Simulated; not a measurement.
Tm2+, configuration [Xe] 4f12 6s1 (not the ground configuration).

All-electron calculation, Dirac Kohn-Sham, AM05, spin-unpolarised, spherical densities, point nucleus; open shells fill j = l - 1/2 first. Program: a radial shooting solver on a logarithmic mesh with Libxc functionals.

Energy parts (eV):
total: -369344.58
kinetic: 408990.02
electron-nucleus: -914259.27
Hartree: 143485.16
exchange-correlation: -7560.49

Orbitals (lengths in bohr, moments of r in powers of bohr):
orbital,occ.,eigenvalue (eV),<r>,<r^2>
1s1/2,2,-59193.75,0.02002,0.0005490
2s1/2,2,-10002.42,0.08434,0.008464
2p1/2,2,-9536.144,0.07011,0.006094
2p3/2,4,-8557.245,0.07749,0.007310
3s1/2,2,-2266.790,0.2207,0.05580
3p1/2,2,-2061.585,0.2104,0.05155
3p3/2,4,-1854.947,0.2243,0.05835
3d3/2,4,-1504.497,0.1974,0.04581
3d5/2,6,-1459.306,0.2017,0.04769
4s1/2,2,-465.7399,0.4976,0.2799
4p1/2,2,-383.2578,0.5058,0.2916
4p3/2,4,-336.3426,0.5378,0.3294
4d3/2,4,-200.5371,0.5639,0.3694
4d5/2,6,-191.9792,0.5752,0.3842
4f5/2,6,-27.3507,0.7449,0.7267
4f7/2,6,-26.0782,0.7587,0.7567
5s1/2,2,-74.7087,1.210,1.646
5p1/2,2,-51.7462,1.349,2.066
5p3/2,4,-45.5003,1.451,2.390
5d3/2,0,-17.1529,2.166,5.500
5d5/2,0,-16.6647,2.221,5.779
6s1/2,1,-17.1242,3.126,10.92
6p1/2,0,-12.5679,3.708,15.39
6p3/2,0,-11.7905,3.916,17.15

The highest occupied level is 6s1/2 at -17.124 eV. The configuration is held as typed, so some empty levels lie below it. Summed over all electrons, <r^2> = 44.02 bohr^2, which gives a Langevin (diamagnetic) susceptibility term of -34.9 x 10^-6 cm^3/mol. The density falls to 0.001 e/bohr^3 at r = 4.10 bohr.

Cost: the calculation behind this took 0.37 s of wall time on one thread (processor not recorded).
